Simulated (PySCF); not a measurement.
acetaldehyde (C$_{2}$H$_{4}$O), singlet, at the geometry optimised at the base level. Base run: B3LYP/STO-3G, frequencies in PySCF.

PySCF was given this input:
```python
from pyscf import gto, scf, dft
from pyscf.hessian import thermo

mol = gto.M(
    atom='''
O     1.25655411    0.37231502    0.00676186
C     0.01028585    0.47934308    0.00346020
H    -0.50600327    1.48219493    0.00894446
C    -0.98426391   -0.72071588   -0.00836391
H    -0.44057633   -1.67671908   -0.01342387
H    -1.63390140   -0.67425223    0.88135287
H    -1.62808353   -0.66150699   -0.90154604
''',
    basis='sto-3g',
    verbose=3,
)

mf = dft.RKS(mol)
mf.xc = 'b3lyp'
mf.kernel()
hess = mf.Hessian().kernel()
freq = thermo.harmonic_analysis(mf.mol, hess)
print('frequencies / cm-1', freq['freq_wavenumber'].round(1))
th = thermo.thermo(mf, freq['freq_au'], 298.15, 101325)
thermo.dump_thermo(mf.mol, th)
```

Each row names what was changed in the base input (with any setting that the change needs).

| change | lowest frequency (cm⁻¹, imaginary negative) | highest frequency (cm⁻¹) | ZPE (kcal/mol) | G - E (kcal/mol) | S (cal/mol/K) | symmetry number |
|---|---|---|---|---|---|---|
| base | 151 | 3490 | 37.57 | 21.85 | 62.9 | 1 |
| rotations projected out = off | -26 | 3490 | 37.59 | 20.22 | 70.3 | 1 |
| grids.level = 1 | 148 | 3490 | 37.56 | 21.83 | 62.9 | 1 |
| basis, same geometry = cc-pVDZ | 206 | 3143 | 33.96 | 18.35 | 62.5 | 1 |
| pressure (Pa) = 1000000 | 151 | 3490 | 37.57 | 23.21 | 58.3 | 1 |
| grids.level = 5 | 152 | 3490 | 37.57 | 21.85 | 62.9 | 1 |
| geometry = optimised, then displaced by 0.05 Å | -581 | 4246 | 36.74 | 21.45 | 60.1 | 1 |
| temperature (K) = 1000 | 151 | 3490 | 37.57 | -31.04 | 86.0 | 1 |
| temperature (K) = 600 | 151 | 3490 | 37.57 | 1.09 | 74.2 | 1 |

Harmonic values, unscaled, for an ideal gas; the base geometry was optimised at the base level, and rows that don't name a geometry use it.
